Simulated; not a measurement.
A geometry optimisation was started from the structure below. O3Zr, start arrangement: planar ring, atoms in the order O-O-Zr-O.

```xyz
4

O      1.2892     0.0000     0.0000
O      0.0000     1.2892     0.0000
Zr    -1.2892     0.0000     0.0000
O      0.0000    -1.2892     0.0000
```
Charge 0, spin multiplicity 1.

Q: What does the optimisation end at, by B3LYP (VWN5)-D3(BJ)/def2-TZVP with def2 ECPs, restricted?

A: After 9 energy evaluations the energy has fallen by 217.4 kJ/mol and the network of the start is kept, and the end is planar, 3 bonds (3 O with 1 neighbour, 1 Zr with 3 neighbours). The end point (C2v): saddle of order 2, 638i, 108i cm⁻¹. The lowest imaginary mode moves mainly O1, O2, O4. The symmetry of the start probably held the run here.
Pushed off the saddle, the structure relaxes by a further 207.9 kJ/mol and now the atoms rearrange to a network that is planar, 4 bonds (1 O with 1 neighbour, 2 O with 2 neighbours, 1 Zr with 3 neighbours). Newly counted as bonds: O1–O2 (2.06 → 1.49 Å). The end point (Cs): first-order saddle, 188i cm⁻¹. The lowest imaginary mode moves mainly O2, O4, O1.
Followed downhill from there, the structure relaxes by a further 68.6 kJ/mol and now the bonds are those of the previous point: three-dimensional, 4 bonds (1 O with 1 neighbour, 2 O with 2 neighbours, 1 Zr with 3 neighbours) (now against before: O–Zr 1.76/1.97 against 1.78/1.90/2.12 Å; sorted bond angles differing by up to 37°; O–O–Zr–O torsions 101° against 0/180°). The end point (Cs): minimum.

Final geometry:
```xyz
4

O      1.0836     0.7950     0.3653
O      0.0510     1.3489    -0.5604
Zr    -0.5893    -0.2380     0.4083
O     -0.5453    -1.7274    -0.5333
```

Spin–orbit coupling is left out, which matters for heavy atoms. The multiplicity was held at 1; other spin states were not compared, and one may lie lower. Bonds are judged by distance (1.2 times the sum of covalent radii, 1.32 for bridging hydrogen, 1.5 where pieces are held stiffly; atoms across a flat four-ring of two O, N, S or halogen bridges, and doubly bridged s-block atoms, are not joined).
